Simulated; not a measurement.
Values are calculated unless marked as measured or tabulated.
The bohrium ion Bh2+, configuration [Rn] 5f14 6d3.75 7s1 6f0.25 (fractional occupations, a model configuration).

Level of theory: Dirac Kohn-Sham, exchange-only PBE, spin-unpolarised, spherical densities, finite nucleus; open shells fill j = l - 1/2 first; Fermi nuclear charge, rms radius 5.97 fm (estimated from 0.836 A^(1/3) + 0.57 fm) (a radial shooting solver on a logarithmic mesh with Libxc functionals).

Energy parts (eV):
total: -1137022.48
kinetic: 1547271.85
electron-nucleus: -3077012.55
Hartree: 409947.89
exchange: -17229.67

Orbitals (lengths in bohr, moments of r in powers of bohr; <r^-3> diverges for s and p1/2):
orbital  occ.  eigenvalue (eV)  <r^-3>   <1/r>       <r^4>      <r^2>
1s1/2       2        -169266.6       -   166.1   8.338e-08  0.0001652
2s1/2       2        -33651.77       -   43.79  0.00001033   0.002367
2p1/2       2        -32711.80       -   44.12   5.528e-06   0.001554
2p3/2       4        -24321.16   62090   27.22  0.00001446   0.002704
3s1/2       2        -8904.696       -   15.53   0.0003693    0.01551
3p1/2       2        -8452.672       -   15.52   0.0003015    0.01364
3p3/2       4        -6445.500   16500   11.02   0.0006033    0.01962
3d3/2       4        -5736.561    2980   10.92   0.0003668    0.01443
3d5/2       6        -5374.228    2063   10.19   0.0004401    0.01597
4s1/2       2        -2482.482       -   6.637    0.007022    0.07006
4p1/2       2        -2265.257       -   6.548    0.006842    0.06836
4p3/2       4        -1704.203    4726   5.014     0.01250    0.09295
4d3/2       4        -1364.385   827.3   4.845     0.01208    0.08906
4d5/2       6        -1269.517   553.4   4.584     0.01404    0.09624
4f5/2       6        -822.2752   148.0   4.362     0.01204    0.08407
4f7/2       8        -794.9277   135.2   4.265     0.01291    0.08728
5s1/2       2        -621.5868       -   3.048      0.1067     0.2769
5p1/2       2        -527.3934       -   2.942      0.1189     0.2901
5p3/2       4        -373.1099    1290   2.346      0.2191     0.3935
5d3/2       4        -235.6670   199.7   2.134      0.3090     0.4568
5d5/2       6        -213.3216   130.6   2.026      0.3653     0.4962
5f5/2       6         -55.9471   23.06   1.595       1.143     0.7962
5f7/2       8         -51.8621   20.55   1.551       1.288     0.8411
6s1/2       2        -114.7949       -   1.306       2.195      1.243
6p1/2       2         -83.6944       -   1.188       3.163      1.472
6p3/2       4         -55.9367   214.9  0.9323       7.063      2.185
6d3/2    3.75         -22.5072   18.30  0.6673       29.92      4.235
6d5/2       0         -20.5433   11.19  0.6233       38.62      4.803
6f5/2    0.25          -5.2404  0.1050  0.1980        2633      40.69
6f7/2       0          -5.2229  0.1011  0.1965        2687      41.18
7s1/2       1         -22.6500       -  0.4893       83.58      7.571

The highest occupied level is 6f5/2 at -5.240 eV. The configuration is held as typed, so some empty levels lie below it. The electron density at the nucleus is 2.244e+07 e/bohr^3. Summed over all electrons, <r^2> = 69.91 bohr^2, which gives a Langevin (diamagnetic) susceptibility term of -55.4 x 10^-6 cm^3/mol. The density falls to 0.001 e/bohr^3 at r = 4.11 bohr.

Timing: the calculation behind this took 0.21 s of wall time on one thread (processor not recorded).
